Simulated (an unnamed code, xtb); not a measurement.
Molecule: CuOClH2 (charge 0, singlet). SMILES: [OH2]->[Cu][Cl]

Atoms: Cu1, Cl2, O3, H4, H5. Bonds: Cu1-Cl2, Cu1-O3, O3-H4, O3-H5.

Optimised bond lengths (Å) and angles (degrees) at several levels: GFN1-xTB with xtb; HF/def2-TZVP with the unnamed code; SVWN5/def2-TZVP with the unnamed code; PBE/def2-TZVP with the unnamed code; r2SCAN/def2-TZVP with the unnamed code; wB97X-V/def2-TZVP with the unnamed code; MP2/def2-TZVP with the unnamed code.

```
coordinate  GFN1-xTB  HF/def2-TZVP  SVWN5/def2-TZVP  PBE/def2-TZVP  r2SCAN/def2-TZVP  wB97X-V/def2-TZVP  MP2/def2-TZVP
----------  --------  ------------  ---------------  -------------  ----------------  -----------------  -------------
Cu1-Cl2        2.065         2.175            2.021          2.069             2.055              2.079          2.049
Cu1-O3         2.033         2.085            1.878          1.959             1.935              1.963          1.916
O3-H4          0.956         0.943            0.977          0.975             0.966              0.964          0.966
Cl2-Cu1-O3     179.9         179.2            179.8          179.9             179.8              179.3          180.0
Cu1-O3-H4      125.3         125.1            112.5          111.7             113.4              116.3          116.5
```
